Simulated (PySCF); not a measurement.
Geometry (Å), atoms numbered from 1 in this order:
```xyz
22

W    -0.117   -0.112    0.860
S    -0.366   -0.338    2.971
O     1.746   -0.255    0.636
C     2.699    0.253   -0.237
H     2.645   -0.237   -1.226
H     3.705    0.081    0.180
H     2.542    1.338   -0.368
O     0.170    1.723    0.422
C    -0.652    2.849    0.423
H    -1.705    2.573    0.236
H    -0.319    3.553   -0.358
H    -0.599    3.357    1.401
O    -1.883    0.127    0.256
C    -2.569   -0.095   -0.931
H    -2.237    0.594   -1.729
H    -3.648    0.060   -0.765
H    -2.402   -1.133   -1.269
O    -0.245   -1.807   -0.003
C     0.598   -2.913   -0.096
H     1.655   -2.619    0.026
H     0.469   -3.399   -1.077
H     0.351   -3.645    0.692
```

Geometry: PBE0-D3(BJ)/def2-SVP; GIAO shifts from PySCF 2.14, gas phase, scalar relativity only through the core potential, averaged over equivalent atoms.

At wB97X-D/pcSseg-1 (def2-TZVP on W) (260 basis functions, 98 s wall time on 1 thread of an Arm Neoverse V1, shared host):
```tsv
atoms	δ (ppm)
S2	800.9
O3/O8/O13/O18	249.1
C4/C9/C14/C19	64.5
H5/H6/H7/H10/H11/H12/H15/H16/H17/H20/H21/H22	4.08
```

References, each an isolated molecule treated in the same way: CS2 for 33S (σref 493.71); 17O (σref 333.19) vs H2O; 13C (σref 184.54), 1H (σref 31.38) vs TMS.

What do these become at PBE0/pcSseg-1 (def2-TZVP on W)?

Answers


| atoms | δ at PBE0/pcSseg-1 (def2-TZVP on W) | change |
| --- | --- | --- |
| S2 | 758.3 | -42.6 |
| O3/O8/O13/O18 | 265.7 | +16.6 |
| C4/C9/C14/C19 | 65.6 | +1.1 |
| H5/H6/H7/H10/H11/H12/H15/H16/H17/H20/H21/H22 | 4.14 | +0.06 |

Referencing at the same level of theory: 33S (495.66 ppm) vs CS2; 17O (334.56 ppm) vs H2O; 13C (184.41 ppm), 1H (31.27 ppm) vs TMS.

The largest change is at S2 (sulfur bonded to W). Cost: 260 basis functions, 100 s wall time on 1 thread of an Arm Neoverse V1, shared host.

W is described by an effective core potential, so it has no shielding of its own here; spin–orbit effects on the atoms bonded to it, which can be large, are absent, and the values of these neighbours are rough. The averaged O atoms aren't alike in the static structure (σ from 64 to 104 ppm); the average presumes fast exchange among these sites. Experimental scales use liquid or dissolved standards, which lie at an offset from isolated H2O (liquid H2O: subtract about 36 ppm).
